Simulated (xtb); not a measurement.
xtb input (GFN2-xTB) for triplet CuF, an excited state (the ground state is a closed-shell singlet):

```bash
xtb mol.xyz --gfn 2 --ohess tight --chrg 0 --uhf 2
```
mol.xyz:
```
2

Cu    -0.47841093    -0.40611859    -0.60089969
F      0.49454670     0.40176919     0.65558264
```

Output:

```
-----------------------------------------------------------
     |                   =====================                   |
     |                           x T B                           |
     |                   =====================                   |
     |                         S. Grimme                         |
     |          Mulliken Center for Theoretical Chemistry        |
     |                    University of Bonn                     |
      -----------------------------------------------------------

   xtb is free software: you can redistribute it and/or modify it under
   the terms of the GNU Lesser General Public License as published by
   the Free Software Foundation, either version 3 of the License, or
   (at your option) any later version.

   xtb is distributed in the hope that it will be useful,
   but WITHOUT ANY WARRANTY; without even the implied warranty of
   MERCHANTABILITY or FITNESS FOR A PARTICULAR PURPOSE.  See the
   GNU Lesser General Public License for more details.

   Cite this work as:
   * C. Bannwarth, E. Caldeweyher, S. Ehlert, A. Hansen, P. Pracht,
     J. Seibert, S. Spicher, S. Grimme, WIREs Comput. Mol. Sci., 2020, 11,
     e01493. DOI: 10.1002/wcms.1493

   for GFN2-xTB:
   * C. Bannwarth, S. Ehlert and S. Grimme., J. Chem. Theory Comput., 2019,
     15, 1652-1671. DOI: 10.1021/acs.jctc.8b01176
   for GFN1-xTB:
   * S. Grimme, C. Bannwarth, P. Shushkov, J. Chem. Theory Comput., 2017,
     13, 1989-2009. DOI: 10.1021/acs.jctc.7b00118
   for GFN0-xTB:
   * P. Pracht, E. Caldeweyher, S. Ehlert, S. Grimme, ChemRxiv, 2019, preprint.
     DOI: 10.26434/chemrxiv.8326202.v1
   for GFN-FF:
   * S. Spicher and S. Grimme, Angew. Chem. Int. Ed., 2020, 59, 15665-15673.
     DOI: 10.1002/anie.202004239

   for ALPB and GBSA implicit solvation:
   * S. Ehlert, M. Stahn, S. Spicher, S. Grimme, J. Chem. Theory Comput.,
     2021, 17, 4250-4261. DOI: 10.1021/acs.jctc.1c00471

   for ddCOSMO and CPCM-X implicit solvation:
   * M. Stahn, S. Ehlert, S. Grimme, J. Phys. Chem. A,
     2023, XX, XXXX-XXXX. DOI: 10.1021/acs.jpca.3c04382

   for DFT-D4:
   * E. Caldeweyher, C. Bannwarth and S. Grimme, J. Chem. Phys., 2017,
     147, 034112. DOI: 10.1063/1.4993215
   * E. Caldeweyher, S. Ehlert, A. Hansen, H. Neugebauer, S. Spicher,
     C. Bannwarth and S. Grimme, J. Chem. Phys., 2019, 150, 154122.
     DOI: 10.1063/1.5090222
   * E. Caldeweyher, J.-M. Mewes, S. Ehlert and S. Grimme, Phys. Chem. Chem. Phys.
     2020, 22, 8499-8512. DOI: 10.1039/D0CP00502A

   for sTDA-xTB:
   * S. Grimme and C. Bannwarth, J. Chem. Phys., 2016, 145, 054103.
     DOI: 10.1063/1.4959605

   in the mass-spec context:
   * V. Asgeirsson, C. Bauer and S. Grimme, Chem. Sci., 2017, 8, 4879.
[...]
Topologies differ in total number of bonds
Writing topology from bond orders to xtbtopo.mol

molecular dipole:
                 x           y           z       tot (Debye)
 q only:       -0.528      -0.438      -0.682
   full:        0.075       0.062       0.097       0.350
molecular quadrupole (traceless):
Molecule has the following symmetry elements: (Cinf) (sigma)
It seems to be the Cinfv point group
                xx          xy          yy          xz          yz          zz
 q only:        0.017      -0.007       0.047      -0.057      -0.030      -0.064
  q+dip:        0.243      -1.708       0.877      -2.649      -2.202      -1.120
   full:        0.394      -2.763       1.423      -4.291      -3.565      -1.817

           -------------------------------------------------
          |                Geometry Summary                 |
           -------------------------------------------------

      molecular mass/u    :       82.5444431
   center of mass at/Å    :       -0.2420374      -0.2098452      -0.2956418
  moments of inertia/u·Å² :        0.8941747E-14   0.4218121E+02   0.4218121E+02
rotational constants/cm⁻¹ :        0.1885273E+16   0.3996479E+00   0.3996479E+00

 * 1 selected distances

     #   Z          #   Z                                           value/Å
     0   0          0   0                                         0.0000000 (max)

 * 0 distinct bonds (by element types)

   Z      Z             #   av. dist./Å        max./Å        min./Å

           -------------------------------------------------
          |               Frequency Printout                |
           -------------------------------------------------
 vibrational frequencies (cm⁻¹)
eigval :        0.00     0.00     0.00     0.00     0.00   513.70
 reduced masses (amu)
   1: 53.29   2: 53.29   3: 53.29   4: 29.25   5: 29.25   6: 29.25
 IR intensities (km·mol⁻¹)
   1:  0.00   2:  0.00   3:  0.00   4:  0.12   5:  0.12   6: 90.21
 Raman intensities (Ä⁴*amu⁻¹)
   1:  0.00   2:  0.00   3:  0.00   4:  0.00   5:  0.00   6:  0.00
 output can be read by thermo (or use thermo option).
 writing <g98.out> molden fake output.
 recommended (thermochemical) frequency scaling factor: 1.0
           -------------------------------------------------
          |             Thermodynamic Functions             |
           -------------------------------------------------

cin symmetry found (for desy threshold:  0.10E+00) used in thermo

          ...................................................
          :                      SETUP                      :
          :.................................................:
          :  # frequencies                           1      :
          :  # imaginary freq.                       0      :
          :  linear?                              true      :
          :  only rotor calc.                    false      :
          :  symmetry                              cin      :
          :  rotational number                       1      :
          :  scaling factor                  1.0000000      :
          :  rotor cutoff                   50.0000000 cm⁻¹ :
          :  imag. cutoff                  -20.0000000 cm⁻¹ :
          :.................................................:

    mode    ω/cm⁻¹     T·S(HO)/kcal·mol⁻¹    T·S(FR)/kcal·mol⁻¹   T·S(vib)
   ------------------------------------------------------------------------
   ------------------------------------------------------------------------

   temp. (K)  partition function   enthalpy   heat capacity  entropy
                                   cal/mol     cal/K/mol   cal/K/mol   J/K/mol
 298.15  VIB   1.09                  134.396      1.220      0.625
         ROT   519.                  592.502      1.987     14.410
         INT   566.                  726.897      3.207     15.034
         TR   0.726E+27             1481.254      4.968     39.128
         TOT                        2208.1510     8.1751    54.1628   226.6172

       T/K    H(0)-H(T)+PV         H(T)/Eh          T*S/Eh         G(T)/Eh
   ------------------------------------------------------------------------
    298.15    0.351891E-02    0.468921E-02    0.257345E-01   -0.210453E-01
   ------------------------------------------------------------------------

         :::::::::::::::::::::::::::::::::::::::::::::::::::::
         ::                  THERMODYNAMIC                  ::
         :::::::::::::::::::::::::::::::::::::::::::::::::::::
Note: The following floating-point exceptions are signalling: IEEE_DENORMAL
normal termination of xtb
         :: total free energy          -8.491491811451 Eh   ::
         ::.................................................::
         :: total energy               -8.470446521111 Eh   ::
         :: zero point energy           0.001170296730 Eh   ::
         :: G(RRHO) w/o ZPVE           -0.022215587069 Eh   ::
         :: G(RRHO) contrib.           -0.021045290339 Eh   ::
         :::::::::::::::::::::::::::::::::::::::::::::::::::::

optimized geometry written to: xtbopt.xyz

           -------------------------------------------------
          | TOTAL ENERGY               -8.470446521111 Eh   |
          | TOTAL ENTHALPY             -8.465757311777 Eh   |
          | TOTAL FREE ENERGY          -8.491491811451 Eh   |
          | GRADIENT NORM               0.000002946892 Eh/α |
          | HOMO-LUMO GAP               5.688057524371 eV   |
           -------------------------------------------------

------------------------------------------------------------------------
------------------------------------------------------------------------
 total:
 SCF:
 ANC optimizer:
 analytical hessian:
```
